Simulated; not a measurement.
GeH2Me(OMe) (C2H8GeO). Charge 0, multiplicity 1. Geometry relaxed at PBE-D4/def2-SVP.

Cartesian coordinates in Å:
```
Ge 0.0921 -0.0813 0.7558
H -0.1599 -1.5501 1.2209
H 1.5090 0.3767 1.2248
C -1.3199 1.1395 1.3221
H -1.3845 1.1694 2.4274
H -2.2921 0.8024 0.9145
H -1.1086 2.1591 0.9468
O 0.0435 -0.0353 -1.0512
C 0.9612 -0.8277 -1.7713
H 2.0269 -0.5607 -1.5634
H 0.7852 -0.6705 -2.8572
H 0.8471 -1.9215 -1.5692
```

(1) Estimate the harmonic wavenumbers at RKS PBE-D4/def2-SVP (unscaled). Is this a minimum?

Answers

(1) 75, 92, 135, 140, 259, 447, 590, 611, 621, 706, 816, 823, 854, 1099, 1134, 1158, 1207, 1380, 1386, 1416, 1417, 1427, 2033, 2036, 2884, 2941, 2991, 3015, 3099, 3105 cm⁻¹. Yes, no mode is imaginary beyond noise. Zero-point energy 238.6 kJ/mol. It took 53 s on 4 threads of Arm Neoverse V1 on a shared host.
